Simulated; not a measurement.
Reactions of `C[O][SnH2][OH]`.

Gas-phase electronic energies from the program, PBE0-D4/def2-TZVP geometries. CCSD(T)/CBS is the MP2 limit (def2-TZVPP, def2-QZVPP) plus CCSD(T) − MP2 in def2-TZVPP, frozen cores. This one scheme is used for every species, atoms too. Double bonds are as drawn, so ΔE can hold a change between cis and trans. Functionals use def2-TZVPP. No spin–orbit coupling; open shells (•) take unrestricted orbitals. Spin–orbit coupling would lower the free atoms: a little for C, O; strongly for Sn. Elements past krypton have def2 core potentials. For Br, Se, Sn outer-core shells are correlated without core-valence functions, so the limit isn't a true one: a few kJ/mol of doubt a bond, and 10 to 20 or more in all where bonds break to atoms. Scalar relativity is left out up to krypton. Each species was taken in one conformer, which may not be the lowest.

| reaction | HF/CBS(def2) (kJ/mol) | ωB97X-V (kJ/mol) | PBE-D4 (kJ/mol) | ωB97M-V (kJ/mol) | CCSD(T)/CBS(def2) (kJ/mol) |
| --- | --- | --- | --- | --- | --- |
| `C[O][SnH2][OH]` + `[OH]`• → `C[O][SnH][OH]`• + H₂O | -115 | -192 | -234 | -205 | -204 |
| `C[O][SnH2][OH]` → `[OH][SnH3]` + `C=O` | 104 | 131 | 125 | 126 | 135 |
| `C[O][SnH2][OH]` + `C[SeH]` → `C[O][SnH2][Se]C` + H₂O | -44 | -54 | -67 | -59 | -67 |
| `C[O][SnH2][OH]` + HBr → `[OH][SnH2][Br]` + CH₃OH | -102 | -90 | -92 | -92 | -90 |
| `C[O][SnH2][OH]` → `[CH2]` (triplet) + `[OH][SnH2][OH]` | 235 | 385 | 377 | 373 | 370 |
| `C[O][SnH2][OH]` → C• + 6 H• + 2 O• + Sn• | 2270 | 3303 | 3329 | 3287 | 3319 |
| `C[O][SnH2][OH]` + `N[SiH3]` → `[OH][SnH2][NH][SiH3]` + CH₃OH | 8 | 5 | 5 | 4 | 2 |
| `C[O][SnH2][OH]` + HBr → `C[O][SnH2][Br]` + H₂O | -96 | -89 | -92 | -92 | -95 |
| `C[O][SnH2][OH]` + H₂S → `C[O][SnH2][SH]` + H₂O | -32 | -36 | -45 | -39 | -42 |
| `C[O][SnH2][OH]` + `F/C=C/F` → `C/C(F)=C\F` + `[OH][SnH2][OH]` | -81 | -91 | -94 | -94 | -93 |

Largest T1 diagnostic: 0.019, for `C[O][SnH][OH]`•.

Wall-clock times of runs on species here (2 to 13 atoms): PBE0-D4/def2-TZVPP single point (20 runs), 0.2 to 5.5 s each on 2 to 4 threads, plus one NVIDIA H100 GPU for one of the runs; PBE0-D4/def2-TZVP vibrational analysis (15 runs), 0.8 s to 2.5 min each on 2 to 4 threads. They ran on various AMD EPYC, Arm Neoverse and Intel Xeon processors (where recorded). Some hosts and some GPUs were shared with other jobs. The program was a development build.
